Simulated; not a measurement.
Trial structure: SeH2, start shape: linear.

```xyz
3

Se     0.0000     0.0000     0.0000
H      0.0000     0.0000     1.4892
H      0.0000     0.0000    -1.4892
```
Charge 0, spin multiplicity 1.

Method: frozen-core CCSD(T)/def2-TZVP, restricted as run.

After 5 energy evaluations the energy has fallen by 1.95 kcal/mol and the intended bonds are there, in a shape that is linear. The end point (D∞h): saddle of order 2, 1937i, 1937i cm⁻¹. The lowest imaginary mode moves mainly H2, H3. The symmetry of the start probably held the run here.
Displaced along the imaginary mode, the structure relaxes by a further 75.4 kcal/mol and now the bonds are those of the previous point, in a shape that is bent, 91° (now against before: sorted bond angles differing by up to 89°). The end point (C2v): minimum.

Final geometry:
```xyz
3

Se    -0.5507     0.0000     0.0000
H      0.4728     0.0000     1.0498
H      0.4728     0.0000    -1.0498
```

At the first point: The log notes that the restricted HF determinant, a minimum among restricted ones, is lowered by spin polarisation, as is common in HF with low-lying triplets, stretched bonds or diradicals. Bonds are judged by distance (1.2 times the sum of covalent radii, 1.32 for bridging hydrogen, 1.5 where pieces are held stiffly; atoms across a flat four-ring of two O, N, S or halogen bridges, and doubly bridged s-block atoms, are not joined).
